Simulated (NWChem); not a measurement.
Species: AlH5SO2; SMILES of its parts S.[OH][AlH][OH]

```xyz
9

Al     0.0003    -0.7155     0.3361
H      0.0219    -0.5481     1.9141
O      1.2791    -1.4803    -0.5139
H      2.1335    -1.6846    -0.1323
O     -1.5258    -0.7497    -0.4902
H     -1.7435    -1.4516    -1.1070
S      0.0885     1.8221    -0.3315
H     -1.0280     1.3308    -0.9335
H     -0.5973     2.2170     0.7642
```
Atoms are numbered in this order, from 1.

Computed with NWChem. Pople sets run with spherical d functions. All runs use the structure optimised with PBE0/def2-SVP. Isolated, static molecule.

GIAO at B3LYP/6-311G**: principal shieldings of O5 are 242.8, 298.2, 340.6 ppm; an isolated water molecule has σ = 341.1 ppm at the same levels.

**Question.** Find the isotropic 17O shift, its principal values, the span and the skew.

**Answer.** 
1. σ(iso) = one third of the sum = 293.9 ppm.
2. δ = σ(reference) − σ = 47.2 ppm against water.
3. δ11, δ22, δ33 = 98.3, 42.9, 0.5 ppm.
4. Span Ω = δ11 − δ33 = 97.8 ppm; skew κ = 3(δ22 − δ(iso))/Ω = -0.13.
